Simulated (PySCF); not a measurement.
Predicted microwave data (PBE0-D3(BJ)/def2-SVP geometry optimisation, gas phase (PySCF 2.14.0)) for one isomer of C3H6O2Si:

```
Rotational constants : A = 4808, B = 2451, C = 1810 MHz
Dipole components    : |μa| = 1.52 D, |μb| = 1.12 D, |μc| = 0.99 D
Inertial defect      : -32.08 u·Å²
κ                    : -0.57
```

Question: Which structure is it? (One computed conformer of each.)
A. `[O:1]=[C:2]1[O:3][CH2:4][CH2:5][SiH2:6]1` with O1–C2–O3–C4 174°, C2–O3–C4–C5 31°, O3–C4–C5–Si6 -36°, C4–C5–Si6–C2 25°
B. `[O:1]=[CH:2]/[CH:3]=[CH:4]/[O:5][SiH3:6]` with O1–C2–C3–C4 0°, C3–C4–O5–Si6 170°
C. `[CH:1]#[C:2][Si@H:3]([OH:4])[O:5][CH3:6]` with C2–Si3–O4–H -56°, C2–Si3–O5–C6 -43°
D. `[CH3:1][C:2]1=[CH:3][O:4][Si@H:5]1[OH:6]` with O4–Si5–O6–H 60°
E. `[CH2:1]=[CH:2][SiH2:3][C:4](=[O:5])[OH:6]` with C1–C2–Si3–C4 130°, C2–Si3–C4–O5 15°, Si3–C4–O6–H -178°

Answer: D. It is CC1=CO[Si@H]1O, an asymmetric top, point group C1. The candidates at the same level (rigid rotor, commonest isotopes):

```tsv
SMILES	A (MHz)	B (MHz)	C (MHz)	μa (D)	μb (D)	μc (D)	Δ (u·Å²)	point group	rotor
C=C[SiH2]C(=O)O	6373	1565	1342	0.31	0.79	0.32	-25.59	C1	near-prolate asymmetric top
C#C[Si@H](O)OC	3161	2624	1560	0.75	1.97	1.03	-28.52	C1	asymmetric top
CC1=CO[Si@H]1O	4808	2451	1810	1.52	1.12	0.99	-32.08	C1	asymmetric top
O=C1OCC[SiH2]1	4306	3068	1907	4.48	0.34	0.21	-17.11	C1	asymmetric top
O=C/C=C/O[SiH3]	11362	1093	1010	3.16	1.01	0.13	-6.53	–	near-prolate asymmetric top
```

`O=C1OCC[SiH2]1` has B 25 % too high; `O=C/C=C/O[SiH3]` has A 136 % too high; `C=C[SiH2]C(=O)O` has B 36 % too low; `C#C[Si@H](O)OC` has A 34 % too low. No structure here is proved a minimum.

Cost: 5 timed runs behind this (PBE0-D3(BJ)/def2-SVP geometry optimisation; inputs of 12 atoms) needed 57 to 91 s of wall time each (median 60 s), on one thread of various Arm Neoverse processors. The hosts were shared, so the times are rough.
